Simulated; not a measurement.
**A rate constant, worked out**

An elementary step of C2H8BNS, closed shell (C₂H₈BNS ([CH3][N]([CH3])[BH][SH]) → C₂H₆BN ([CH3][N]1[BH][CH2]1) + H₂S; B–S, C–H broken or loosened, B–C, S–H formed or tightened). The start structure is the reactant molecule, and the electronic barrier above it is 3.608 eV by CCSD(T) at an estimated basis limit (MP2 extrapolated from triple and quadruple zeta, plus CCSD(T) − MP2 in triple zeta). Basis: def2-TZVPP and def2-QZVPP; cores frozen in the correlated methods. Extrapolation: Hartree–Fock as exp(−7.88 √X), correlation as X^−2.97. Harmonic wavenumbers at PBE0-D4/def2-TZVP, in cm⁻¹:

Start: 106, 179, 208, 229, 279, 371, 386, 445, 724, 829, 867, 908, 1074, 1084, 1118, 1173, 1175, 1271, 1440, 1452, 1471, 1479, 1484, 1495, 1560, 2632, 2738, 3013, 3021, 3061, 3070, 3145, 3154.

Saddle: 761i, 114, 165, 255, 281, 352, 373, 505, 661, 682, 828, 913, 922, 969, 1004, 1061, 1101, 1140, 1174, 1199, 1408, 1446, 1481, 1489, 1503, 1648, 2666, 2732, 2971, 3044, 3073, 3122, 3146.

(1) Work out the transition-state-theory rate constant at 800 K from these numbers alone (harmonic vibrations; rotation, path degeneracy and anharmonicity left out), and the Wigner tunnelling factor. Use 1 cm⁻¹ = 1.2398 × 10⁻⁴ eV and k_B = 8.617 × 10⁻⁵ eV/K.

T1 diagnostic: at most 0.013.

Results:

(1) Zero-point energies, half the sums: start 46641/2 cm⁻¹ = 2.8914 eV; saddle, real modes only, 43428/2 cm⁻¹ = 2.6922 eV.
Barrier with zero-point energy: 3.608 + 2.6922 − 2.8914 = 3.4088 eV.
k_BT = 0.06894 eV, so the barrier is 49.45 k_BT.
Vibrational partition functions from the zero-point level, ln q = −Σ ln(1 − exp(−hν/k_BT)): start 10.620, saddle 9.884.
k = (k_BT/h) exp(ln q‡ − ln q) exp(−E0/k_BT), with log₁₀(k_BT/h in s⁻¹) = 13.22: log₁₀ k = 13.22 + (-0.736 − 49.45)/2.3026 = -8.58, so k ≈ 3 × 10^(-9) s⁻¹.
Wigner factor: 1 + (hν‡/k_BT)²/24 = 1 + (1.37)²/24 = 1.08. A change of 1 kcal/mol (0.043 eV) in the barrier would change k by a factor of 1.9 at this temperature.

Labels in which every atom is bracketed show which atoms are joined, not bond orders.

For scale, one of the runs: CCSD(T)/def2-TZVPP, 278 basis functions, launched by `dft run in.yaml --threads 8 --pin off --events-out ev --progress --plain --max-ram 19148MiB`. Time: 94 s of wall clock on 8 CPU threads of a Oxide Virtual Turin-like; the host was shared. Peak host memory: 7.9 GiB.
